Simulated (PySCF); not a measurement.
Job file and geometry (Å, from GFN2-xTB) of an NMR shielding run on SMILES CC#C[C@H](Cl)[Ge]([F])([F])[F], C4H4ClF3Ge, GIAO PBE0/pcSseg-1 NMR shielding, non-relativistic, gas phase in PySCF; density fitting, a coarse starting grid and PySCF grid level 2 are the driver's defaults:

```
$ OMP_NUM_THREADS=1 python probes_run.py task.json out

{"job": {"kind": "nmr", "xc": "PBE0", "basis": "pcSseg-1"}, "charge": 0, "multiplicity": 1}
C     -2.833596    -0.125325     0.140501
C     -1.501560     0.119677    -0.347123
C     -0.399510     0.373454    -0.756525
C      0.912613     0.587391    -1.271309
Cl     1.138872    -0.174562    -2.866711
Ge     2.359840    -0.234267    -0.026983
F      4.008204    -0.003567    -0.535311
F      2.289344    -1.952941     0.194072
F      2.384537     0.337525     1.623202
H     -2.785959    -0.699469     1.064704
H     -3.340805     0.818850     0.333478
H     -3.397310    -0.691535    -0.599774
H      1.160942     1.645255    -1.362908
```

Task: Write the output of this run.

Result: 
```
coarse grid: 60240 points
cycle   1  E = -2990.2020427939  dE =  3.402e-01  |g| = 1.376e+00  |ddm| = 4.085e+00
cycle   2  E = -2989.7063387003  dE =  4.957e-01  |g| = 2.245e+00  |ddm| = 2.466e+00
cycle   3  E = -2990.4336148601  dE = -7.273e-01  |g| = 2.818e-01  |ddm| = 1.655e+00
cycle   4  E = -2990.4433797917  dE = -9.765e-03  |g| = 1.689e-01  |ddm| = 3.324e-01
cycle   5  E = -2990.4493157462  dE = -5.936e-03  |g| = 5.739e-02  |ddm| = 1.548e-01
cycle   6  E = -2990.4499853273  dE = -6.696e-04  |g| = 5.892e-03  |ddm| = 4.535e-02
cycle   7  E = -2990.4499912521  dE = -5.925e-06  |g| = 2.485e-03  |ddm| = 9.104e-03
final grid: 125920 points
cycle   8  E = -2990.4500166035  dE =  1.126e-06  |g| = 3.332e-03  |ddm| = 6.663e-03
cycle   9  E = -2990.4500139044  dE =  2.699e-06  |g| = 4.750e-03  |ddm| = 8.485e-03
cycle  10  E = -2990.4500192007  dE = -5.296e-06  |g| = 3.104e-04  |ddm| = 4.957e-03
cycle  11  E = -2990.4500192177  dE = -1.705e-08  |g| = 6.359e-05  |ddm| = 2.580e-04
cycle  12  E = -2990.4500192185  dE = -7.367e-10  |g| = 2.040e-05  |ddm| = 6.125e-05
converged SCF energy = -2990.4500192185

GIAO shielding tensors (ppm)
atom      isotropic    diamagn.    paramagn.     s11        s22        s33       span
  0 C      181.705     254.182     -72.478    173.809    174.157    197.148     23.339
  1 C       83.416     266.284    -182.868      7.419     12.042    230.787    223.368
  2 C      110.584     259.277    -148.694     19.772     30.910    281.068    261.296
  3 C      136.126     249.014    -112.887    116.755    135.773    155.852     39.097
  4 Cl     754.569    1145.473    -390.905    495.300    707.309   1061.097    565.797
  5 Ge    1446.957    2753.713   -1306.755   1385.402   1457.175   1498.295    112.894
  6 F      313.944     474.097    -160.153    243.596    286.363    411.872    168.276
  7 F      324.953     476.678    -151.725    267.756    290.030    417.074    149.319
  8 F      310.194     477.146    -166.953    239.205    281.631    409.746    170.542
  9 H       29.488      30.706      -1.217     24.103     28.134     36.228     12.125
 10 H       29.525      28.056       1.469     24.252     27.515     36.810     12.558
 11 H       29.453      27.360       2.093     24.278     27.767     36.312     12.034
 12 H       26.802      28.114      -1.312     23.550     25.214     31.643      8.092
```

Relativistic effects, spin–orbit coupling among them, are left out; they matter for Ge and for the light atoms bonded to it.

Size and cost of the density-fitted run: 204 basis functions, 67 s wall time on 1 thread of an Arm Neoverse N1, shared host; peak memory 1 GiB.
